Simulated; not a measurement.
MoMe6 (C₆H₁₈Mo). Charge 0, multiplicity 1. Geometry r2SCAN-D4/def2-SVP.

```xyz
25

Mo   -0.075    0.092   -0.192
C     1.502    0.556    1.247
H     1.660   -0.158    2.065
H     1.196    1.529    1.674
H     2.449    0.699    0.700
C     0.902    1.775   -1.022
H     1.047    2.655   -0.379
H     0.209    2.042   -1.845
H     1.870    1.486   -1.465
C    -0.944   -0.357    1.761
H    -0.271   -0.762    2.528
H    -1.725   -1.105    1.537
H    -1.434    0.552    2.149
C    -2.035    0.876   -0.307
H    -2.100    1.827    0.248
H    -2.874    0.229   -0.013
H    -2.117    1.101   -1.389
C     0.769   -1.843    0.372
H     0.104   -2.642    0.002
H     0.976   -2.008    1.436
H     1.718   -1.892   -0.192
C    -0.162   -1.047   -1.972
H     0.749   -1.568   -2.300
H    -0.419   -0.268   -2.717
H    -0.995   -1.769   -1.925
```

In the def2 sets Mo takes a core potential; there is no spin–orbit coupling. B3LYP takes the VWN-RPA correlation.

Question: Estimate the orbital energies around the gap (eV) with PBE-D4/def2-SVP, PBE-D4/def2-TZVP, B3LYP-D4/def2-TZVP, PBE0-D4/def2-SVP, CAM-B3LYP-D4/def2-TZVPD.

Answer: 
```json
{"orbital": "HOMO−9", "PBE-D4/def2-SVP": "-9.32", "PBE-D4/def2-TZVP": "-9.44", "B3LYP-D4/def2-TZVP": "-10.74", "PBE0-D4/def2-SVP": "-10.90", "CAM-B3LYP-D4/def2-TZVPD": "-12.48"}
{"orbital": "HOMO−8", "PBE-D4/def2-SVP": "-8.44", "PBE-D4/def2-TZVP": "-8.55", "B3LYP-D4/def2-TZVP": "-9.83", "PBE0-D4/def2-SVP": "-9.96", "CAM-B3LYP-D4/def2-TZVPD": "-11.50"}
{"orbital": "HOMO−7", "PBE-D4/def2-SVP": "-8.24", "PBE-D4/def2-TZVP": "-8.36", "B3LYP-D4/def2-TZVP": "-9.64", "PBE0-D4/def2-SVP": "-9.78", "CAM-B3LYP-D4/def2-TZVPD": "-11.32"}
{"orbital": "HOMO−6", "PBE-D4/def2-SVP": "-8.24", "PBE-D4/def2-TZVP": "-8.36", "B3LYP-D4/def2-TZVP": "-9.64", "PBE0-D4/def2-SVP": "-9.78", "CAM-B3LYP-D4/def2-TZVPD": "-11.31"}
{"orbital": "HOMO−5", "PBE-D4/def2-SVP": "-7.69", "PBE-D4/def2-TZVP": "-7.78", "B3LYP-D4/def2-TZVP": "-8.80", "PBE0-D4/def2-SVP": "-9.03", "CAM-B3LYP-D4/def2-TZVPD": "-10.44"}
{"orbital": "HOMO−4", "PBE-D4/def2-SVP": "-7.01", "PBE-D4/def2-TZVP": "-7.09", "B3LYP-D4/def2-TZVP": "-8.20", "PBE0-D4/def2-SVP": "-8.38", "CAM-B3LYP-D4/def2-TZVPD": "-9.83"}
{"orbital": "HOMO−3", "PBE-D4/def2-SVP": "-7.00", "PBE-D4/def2-TZVP": "-7.09", "B3LYP-D4/def2-TZVP": "-8.20", "PBE0-D4/def2-SVP": "-8.38", "CAM-B3LYP-D4/def2-TZVPD": "-9.83"}
{"orbital": "HOMO−2", "PBE-D4/def2-SVP": "-6.12", "PBE-D4/def2-TZVP": "-6.22", "B3LYP-D4/def2-TZVP": "-7.25", "PBE0-D4/def2-SVP": "-7.39", "CAM-B3LYP-D4/def2-TZVPD": "-8.81"}
{"orbital": "HOMO−1", "PBE-D4/def2-SVP": "-6.11", "PBE-D4/def2-TZVP": "-6.21", "B3LYP-D4/def2-TZVP": "-7.24", "PBE0-D4/def2-SVP": "-7.38", "CAM-B3LYP-D4/def2-TZVPD": "-8.80"}
{"orbital": "HOMO", "PBE-D4/def2-SVP": "-5.72", "PBE-D4/def2-TZVP": "-5.82", "B3LYP-D4/def2-TZVP": "-6.77", "PBE0-D4/def2-SVP": "-6.92", "CAM-B3LYP-D4/def2-TZVPD": "-8.29"}
{"orbital": "LUMO", "PBE-D4/def2-SVP": "-2.92", "PBE-D4/def2-TZVP": "-3.05", "B3LYP-D4/def2-TZVP": "-2.37", "PBE0-D4/def2-SVP": "-2.06", "CAM-B3LYP-D4/def2-TZVPD": "-1.07"}
{"orbital": "LUMO+1", "PBE-D4/def2-SVP": "-2.17", "PBE-D4/def2-TZVP": "-2.32", "B3LYP-D4/def2-TZVP": "-1.75", "PBE0-D4/def2-SVP": "-1.42", "CAM-B3LYP-D4/def2-TZVPD": "-0.55"}
{"orbital": "LUMO+2", "PBE-D4/def2-SVP": "-2.17", "PBE-D4/def2-TZVP": "-2.31", "B3LYP-D4/def2-TZVP": "-1.74", "PBE0-D4/def2-SVP": "-1.41", "CAM-B3LYP-D4/def2-TZVPD": "-0.55"}
{"orbital": "LUMO+3", "PBE-D4/def2-SVP": "-0.22", "PBE-D4/def2-TZVP": "-0.50", "B3LYP-D4/def2-TZVP": "-0.08", "PBE0-D4/def2-SVP": "0.47", "CAM-B3LYP-D4/def2-TZVPD": "0.64"}
{"orbital": "LUMO+4", "PBE-D4/def2-SVP": "0.70", "PBE-D4/def2-TZVP": "0.29", "B3LYP-D4/def2-TZVP": "0.65", "PBE0-D4/def2-SVP": "1.37", "CAM-B3LYP-D4/def2-TZVPD": "1.23"}
{"orbital": "LUMO+5", "PBE-D4/def2-SVP": "0.75", "PBE-D4/def2-TZVP": "0.32", "B3LYP-D4/def2-TZVP": "0.68", "PBE0-D4/def2-SVP": "1.40", "CAM-B3LYP-D4/def2-TZVPD": "1.25"}
```

Wall-clock times with 25 atoms in the input: PBE-D4/def2-SVP single point, 3 s; PBE0-D4/def2-SVP single point, 4.3 s; PBE-D4/def2-TZVP single point, 6.5 s; B3LYP-D4/def2-TZVP single point, 9 s; CAM-B3LYP-D4/def2-TZVPD single point, 18 s. They ran on 4 threads of Arm Neoverse V2. Launch command: `dft run in.yaml --threads 4 --pin off --events-out ev --progress --plain --max-ram 4787MiB`. Each time covers all that its run computed. The hosts were shared, so the times are rough. The program was a development build.
